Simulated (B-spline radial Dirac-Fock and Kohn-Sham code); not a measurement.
## Elastic scattering of 100 keV electrons by the free mendelevium atom

The computed values come from a radial atomic solver: relativistic (Dirac) partial waves in the static field of the Dirac-Fock atom with Furness-McCarthy exchange, without polarisation or absorption potentials.

| θ (°) | dσ/dΩ (a₀²/sr) | Sherman function |
| --- | --- | --- |
| 0 | 1030 | 0.000 |
| 1 | 205 | 0.000 |
| 2 | 50.6 | 0.000 |
| 3 | 16.4 | 0.000 |
| 5 | 3.45 | 0.000 |
| 7 | 1.19 | 0.000 |
| 10 | 0.374 | 0.000 |
| 15 | 0.0999 | -0.002 |
| 20 | 0.0370 | 0.001 |
| 25 | 0.0166 | 0.010 |
| 30 | 0.00865 | 0.027 |
| 40 | 0.00314 | 0.076 |
| 50 | 0.00152 | 0.103 |
| 60 | 0.000910 | 0.066 |
| 70 | 0.000629 | -0.038 |
| 80 | 0.000477 | -0.179 |
| 90 | 0.000384 | -0.328 |
| 100 | 0.000323 | -0.457 |
| 110 | 0.000281 | -0.548 |
| 120 | 0.000252 | -0.590 |
| 130 | 0.000231 | -0.582 |
| 140 | 0.000217 | -0.525 |
| 150 | 0.000208 | -0.429 |
| 160 | 0.000202 | -0.302 |
| 170 | 0.000199 | -0.156 |
| 180 | 0.000197 | 0.000 |

**Question.** What integrated cross sections go with this distribution?

**Answer.** The total elastic cross section is 1.06 a₀², the first transport cross section 0.00794 a₀² and the second, weighted with (3/2) sin²θ, 0.0162 a₀². The mean deflection is ⟨1 − cos θ⟩ = 0.00752, and 0.16 % of the collisions scatter beyond 90°.

Phase shifts modulo π (rad) for κ = −1 to −5: -1.033, 0.622, -0.092, -0.550, -0.879.
